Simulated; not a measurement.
All-electron atom: Sg VI in [Rn] 5f14 6d1.

All-electron calculation, Dirac Kohn-Sham, exchange-only PBE, spin-unpolarised, spherical densities, finite nucleus; open shells fill j = l - 1/2 first; Fermi nuclear charge, rms radius 5.97 fm (estimated from 0.836 A^(1/3) + 0.57 fm). Program: a radial shooting solver on a logarithmic mesh with Libxc functionals.

Energy parts (eV):
| part | energy |
|---|---|
| total | -1108431.54 |
| kinetic | 1495312.16 |
| electron-nucleus | -2984130.25 |
| Hartree | 397269.53 |
| exchange | -16882.98 |

Orbitals (lengths in bohr, moments of r in powers of bohr; r(90%) holds 90 % of the orbital's charge):
orbital,occ.,eigenvalue (eV),r(90%)
1s1/2,2,-165171.2,0.0205
2s1/2,2,-32725.30,0.0718
2p1/2,2,-31794.69,0.0611
2p3/2,4,-23823.75,0.0775
3s1/2,2,-8661.213,0.175
3p1/2,2,-8215.905,0.167
3p3/2,4,-6313.205,0.197
3d3/2,4,-5615.052,0.175
3d5/2,6,-5268.157,0.183
4s1/2,2,-2426.299,0.362
4p1/2,2,-2213.219,0.361
4p3/2,4,-1683.434,0.418
4d3/2,4,-1349.767,0.417
4d5/2,6,-1259.461,0.432
4f5/2,6,-820.1221,0.418
4f7/2,8,-794.2080,0.426
5s1/2,2,-627.6562,0.714
5p1/2,2,-535.8543,0.735
5p3/2,4,-391.3649,0.854
5d3/2,4,-257.3909,0.936
5d5/2,6,-236.3958,0.975
6s1/2,2,-142.3053,1.52
6p1/2,2,-112.2690,1.67
6p3/2,4,-86.1437,1.99
5f5/2,6,-83.8947,1.30
5f7/2,8,-80.1585,1.34
6d3/2,1,-52.0628,2.61
6d5/2,0,-49.7740,2.72

The highest occupied level is 6d3/2 at -52.063 eV. Summed over all electrons, <r^2> = 41.16 bohr^2, which gives a Langevin (diamagnetic) susceptibility term of -32.6 x 10^-6 cm^3/mol. The density falls to 0.001 e/bohr^3 at r = 3.10 bohr. The electron density at the nucleus is 2.052e+07 e/bohr^3. For comparison, the ionisation energy in NIST's Atomic Spectra Database is 59.3 eV (semi-empirical). In exact Kohn-Sham theory the highest level is minus the ionisation energy, but local and semilocal functionals leave it too shallow, through self-interaction and a potential that decays too fast; potentials with the right tail come closer.

Beside tabulated values, note that spin-unpolarised runs miss the spin-polarisation part of the exchange energy of open shells.

Run time: the run behind this took 0.3 s (wall time) on one thread (processor not recorded).
